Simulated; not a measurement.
Tm, configuration [Kr] 4d10 4f13.5 5s1.5 5p6 6s2 (fractional occupations, a model configuration). All-electron calculation, Dirac Kohn-Sham, PBE, spin-unpolarised, spherical densities, finite nucleus; open shells fill j = l - 1/2 first; Fermi nuclear charge, rms radius 5.2256 fm. Program: a radial shooting solver on a logarithmic mesh with Libxc functionals.

Normalised radial functions P(r) = r R(r) (large component), r in bohr:

```
   r/bohr * 4f7/2 (the largest magnitude, 1.07, reaches the edge; | marks zero)
 0.001187 *
 0.001934 *
  0.00315 *
 0.005132 *
 0.008361 *
  0.01351 *
  0.02201 *
  0.03586 *
  0.05841 |*
  0.09516 |    *
    0.155 |               *
   0.2525 |                                   *
   0.4114 |                                                      *
   0.6702 |                                                    *
    1.092 |                                 *
    1.764 |                *
    2.874 |     *
    4.682 | *
    7.628 *
    12.43 *
    20.24 *
```

4f7/2: eigenvalue -1.892 eV, 0 radial nodes, <r> = 0.843 bohr, 90 % of the charge inside 1.49 bohr.

The run behind this needed 0.54 s of wall time on one thread (processor not recorded).
